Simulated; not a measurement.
Lr3+, configuration [Rn] 5f14. Method: scalar-relativistic Kohn-Sham, r2SCAN, spin-polarised, spherical densities, finite nucleus; meta-GGA in the generalised Kohn-Sham scheme; Fermi nuclear charge, rms radius 5.95 fm (estimated from 0.836 A^(1/3) + 0.57 fm); computed with a radial shooting solver on a logarithmic mesh with Libxc functionals.

Normalised radial functions P(r) = r R(r), r in bohr:

r,6p,5f,7s
0.001975,0.0102,0.0000,0.0543
0.002318,0.0130,0.0000,0.0572
0.002698,0.0164,0.0000,0.0596
0.003166,0.0208,0.0000,0.0614
0.003686,0.0260,0.0000,0.0622
0.004291,0.0324,0.0000,0.0619
0.005036,0.0407,0.0000,0.0598
0.005862,0.0503,0.0000,0.0559
0.00688,0.0623,0.0001,0.0494
0.008009,0.0757,0.0001,0.0405
0.009399,0.0919,0.0002,0.0281
0.01094,0.1092,0.0004,0.0134
0.01284,0.1286,0.0007,-0.0050
0.01495,0.1473,0.0012,-0.0244
0.01754,0.1655,0.0021,-0.0458
0.02042,0.1790,0.0036,-0.0649
0.02396,0.1859,0.0061,-0.0811
0.0279,0.1816,0.0100,-0.0896
0.03248,0.1628,0.0162,-0.0882
0.03811,0.1240,0.0265,-0.0730
0.04437,0.0674,0.0416,-0.0445
0.05207,-0.0106,0.0653,-0.0014
0.06062,-0.0949,0.0979,0.0464
0.07113,-0.1797,0.1456,0.0934
0.08281,-0.2372,0.2054,0.1218
0.09718,-0.2506,0.2839,0.1211
0.1131,-0.2022,0.3696,0.0837
0.1328,-0.0842,0.4628,0.0095
0.1546,0.0723,0.5397,-0.0763
0.1799,0.2305,0.5863,-0.1475
0.2111,0.3382,0.5789,-0.1722
0.2458,0.3321,0.4977,-0.1270
0.2885,0.1896,0.3230,-0.0136
0.3358,-0.0452,0.0781,0.1191
0.3941,-0.3127,-0.2359,0.2233
0.4588,-0.4839,-0.5457,0.2357
0.5384,-0.4883,-0.8300,0.1369
0.6268,-0.3013,-1.0158,-0.0359
0.7355,0.0452,-1.0980,-0.2306
0.8562,0.4189,-1.0729,-0.3533
1.005,0.7497,-0.9641,-0.3613
1.17,0.9346,-0.8147,-0.2428
1.362,0.9720,-0.6496,-0.0289
1.598,0.8744,-0.4820,0.2413
1.86,0.6994,-0.3423,0.4773
2.183,0.4870,-0.2230,0.6480
2.542,0.3042,-0.1378,0.7085
2.983,0.1602,-0.0756,0.6653
3.472,0.0746,-0.0385,0.5440
4.075,0.0277,-0.0166,0.3784
4.744,0.0089,-0.0064,0.2304
5.567,0.0021,-0.0020,0.1148
6.48,0.0004,-0.0005,0.0492
7.605,0.0001,-0.0001,0.0161
8.853,0.0000,0.0000,0.0044

6p: eigenvalue -56.238 eV, 4 radial nodes at r = 0.0510, 0.145, 0.327, 0.722 bohr, <r> = 1.48 bohr, 90 % of the charge inside 2.13 bohr. 5f: eigenvalue -37.752 eV, 1 radial node at r = 0.350 bohr, <r> = 0.979 bohr, 90 % of the charge inside 1.55 bohr. 7s (empty): eigenvalue -24.287 eV, 6 radial nodes at r = 0.0123, 0.0523, 0.135, 0.293, 0.609, 1.39 bohr, <r> = 2.83 bohr, 90 % of the charge inside 4.02 bohr.

The run behind this took 0.3 s (wall time) on one thread (processor not recorded).
